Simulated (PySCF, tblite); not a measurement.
Species: C8H6NO (doublet state).
Cartesian coordinates in Å at the GFN2-xTB level; atoms count from 1:
```
atom  x, y, z in Å
C1     3.151   -0.109    0.448
N2     2.192    0.702    0.282
C3     0.878    0.369    0.193
C4     0.406   -0.838   -0.377
C5    -0.922   -1.090   -0.512
C6    -1.895   -0.132   -0.058
C7    -3.198   -0.372   -0.165
O8    -4.341   -0.582   -0.259
C9    -1.409    1.102    0.504
C10   -0.075    1.331    0.602
H11    4.156    0.282    0.409
H12    3.039   -1.175    0.659
H13    1.126   -1.559   -0.737
H14   -1.274   -2.008   -0.957
H15   -2.130    1.833    0.835
H16    0.291    2.256    1.021
```

Jobs on this species (16 atoms, 69 electrons) with PySCF (density fitting) and tblite. Hardware of each: one thread of an Arm Neoverse V1, no GPU, on a shared host. Other jobs ran on the host; a repeat could differ by tens of per cent or more.

```csv
level and settings,work,basis functions,SCF cycles,wall time
GFN2-xTB,Hessian by finite differences,–,–,–
GFN2-xTB,L-BFGS relaxation,–,–,–
"UKS B3LYP, pcH-1 on C H N O, non-relativistic, mean-field spin-orbit, GIAO","unrestricted SCF, g, hyperfine, density and orbital grids written",310,?,?
```

**Question.** Fill in the missing figures.

**Answer.** 
- UKS B3LYP, pcH-1 on C H N O, non-relativistic, mean-field spin-orbit, GIAO; unrestricted SCF, g, hyperfine, density and orbital grids written: 1.8 min, 16 SCF cycles
